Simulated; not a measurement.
Reactions of CH7AlOSi2, SMILES `[SiH3][AlH][SiH]1CO1`.

Isolated molecules relaxed with PBE0-D4/def2-TZVP; ΔE leaves out vibrations. CCSD(T)/CBS is the MP2 limit (def2-TZVPP, def2-QZVPP) plus CCSD(T) − MP2 in def2-TZVPP, frozen cores. This one scheme is used for every species, atoms too. For atomizations the MP2-based limit and the directly extrapolated one differ by several kJ/mol either way, and by 10 to 25 for some Ge, Se and Sn compounds, so smaller differences from it don't rank the levels. DFT in def2-TZVPP. No spin–orbit coupling; open shells (•) take unrestricted orbitals. Spin–orbit coupling would lower the free atoms: a little for Al, C, O, Si. Bonds to Ge, Se are less sure, by a few kJ/mol each and by 10 to 20 or more in all where they break to atoms, as the def2 sets lack core-valence functions. Scalar relativity is left out up to krypton. Each species was taken in one conformer, which may not be the lowest.

```tsv
reaction	B2PLYP (kJ/mol)	r2SCAN-D4 (kJ/mol)
`[SiH3][AlH][SiH]1CO1` → Al• + C• + 7 H• + O• + 2 Si•	3713	3793
`[SiH3][AlH][SiH]1CO1` + `Cl[SiH2][GeH3]` → `[Cl][AlH][SiH]1CO1` + `[SiH3][SiH2][GeH3]`	-78	-79
`[SiH3][AlH][SiH]1CO1` + `[SiH3]C[SeH]` → `[SiH3][CH2][AlH][SiH3]` + `[SeH][SiH]1CO1`	-117	-117
`[SiH3][AlH][SiH]1CO1` + `BO[SiH3]` → `[SiH3][O][AlH][SiH3]` + `B[SiH]1CO1`	-1	0
`[SiH3][AlH][SiH]1CO1` + HCl → `[Cl][AlH][SiH]1CO1` + SiH₄	-166	-159
`[SiH3][AlH][SiH]1CO1` + SiH₄ → `[SiH3][SiH]1CO1` + `[AlH2][SiH3]`	14	16
`[SiH3][AlH][SiH]1CO1` → `[CH2]1O[SiH2][SiH2][AlH]1`	-116	-116
```

Problem. Give the CCSD(T)/CBS values in the same order. (Estimate.)

Solution. The program gave: 3780, -77, -118, 1, -160, 14, -121 kJ/mol.

Largest T1 diagnostic: 0.018, for Al•.

Wall times of runs on species here (2 to 13 atoms): PBE0-D4/def2-TZVPP single point (15 runs), 0.2 to 7.5 s each; r2SCAN-D4/def2-TZVPP single point (15 runs), 0.6 to 9.5 s each; PBE0-D4/def2-TZVP relaxation (15 runs), 0.65 to 83 s each; PBE0-D4/def2-TZVP vibrational analysis (13 runs), 1.5 s to 5.6 min each. They ran on 2 to 4 threads of various Arm Neoverse and Intel Xeon processors (where recorded). Some hosts were shared, so the times are rough. The program was a development build.
